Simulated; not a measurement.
trans-PdBr2(CNMe)2 (C₄H₆Br₂N₂Pd). Total charge 0; singlet. Geometry B3LYP-D4/def2-SVP.

| atom | x (Å) | y (Å) | z (Å) |
| --- | --- | --- | --- |
| Br1 | 1.846 | 0.527 | 1.567 |
| Br2 | -1.845 | -0.527 | -1.566 |
| C3 | 1.306 | -0.641 | -1.323 |
| C4 | 3.019 | -1.484 | -3.053 |
| C5 | -1.306 | 0.640 | 1.323 |
| C6 | -3.019 | 1.484 | 3.052 |
| N7 | 2.079 | -1.020 | -2.104 |
| N8 | -2.079 | 1.020 | 2.104 |
| Pd9 | 0.000 | 0.000 | 0.000 |
| H10 | 3.839 | -2.007 | -2.539 |
| H11 | 3.431 | -0.632 | -3.614 |
| H12 | 2.529 | -2.175 | -3.755 |
| H13 | -3.365 | 0.645 | 3.673 |
| H14 | -3.882 | 1.929 | 2.534 |
| H15 | -2.552 | 2.242 | 3.699 |

In the def2 sets Pd takes a core potential; there is no spin–orbit coupling. LC-ωPBE has ω = 0.4 bohr⁻¹. No other spin state of charge 0 was run.

Problem. Estimate the orbital energies around the gap (eV) with PBE-D4/def2-SVP, r2SCAN-D4/def2-TZVP, PBE0-D4/def2-TZVP, BHLYP-D4/def2-TZVP, LC-ωPBE/def2-TZVP.

Solution. 
| orbital | PBE-D4/def2-SVP | r2SCAN-D4/def2-TZVP | PBE0-D4/def2-TZVP | BHLYP-D4/def2-TZVP | LC-ωPBE/def2-TZVP |
| --- | --- | --- | --- | --- | --- |
| HOMO−9 | -8.61 | -9.10 | -10.07 | -11.20 | -12.82 |
| HOMO−8 | -7.56 | -8.01 | -9.29 | -10.88 | -12.10 |
| HOMO−7 | -7.08 | -7.63 | -9.04 | -10.80 | -12.05 |
| HOMO−6 | -6.87 | -7.30 | -8.60 | -10.20 | -11.38 |
| HOMO−5 | -6.53 | -7.01 | -7.71 | -9.12 | -10.46 |
| HOMO−4 | -5.84 | -6.32 | -7.62 | -8.56 | -10.06 |
| HOMO−3 | -5.72 | -6.29 | -7.19 | -8.25 | -9.90 |
| HOMO−2 | -5.46 | -6.04 | -6.96 | -8.04 | -9.65 |
| HOMO−1 | -5.15 | -5.70 | -6.68 | -7.82 | -9.35 |
| HOMO | -4.90 | -5.44 | -6.46 | -7.61 | -9.08 |
| LUMO | -2.69 | -2.95 | -2.08 | -1.01 | 0.03 |
| LUMO+1 | -1.87 | -1.90 | -1.17 | -0.20 | 0.91 |
| LUMO+2 | -1.33 | -1.26 | -0.46 | 0.70 | 1.83 |
| LUMO+3 | -0.65 | -0.56 | 0.24 | 1.04 | 2.39 |
| LUMO+4 | -0.57 | -0.45 | 0.35 | 1.13 | 2.55 |
| LUMO+5 | 0.27 | 0.69 | 0.56 | 1.35 | 2.60 |

Wall time of the runs with 15 atoms in the input: PBE-D4/def2-SVP single point, 3.8 s; LC-wPBE/def2-TZVP single point, 12 s; r2SCAN-D4/def2-TZVP single point, 18 s; PBE0-D4/def2-TZVP single point, 21 s; BHLYP-D4/def2-TZVP single point, 22 s. They ran on 4 threads of Arm Neoverse V1. Launch command: `dft run in.yaml --threads 4 --pin off --events-out ev --progress --plain --max-ram 4787MiB`. This isn't a like-for-like benchmark. The hosts were shared, so the times are rough. The program was a development build.
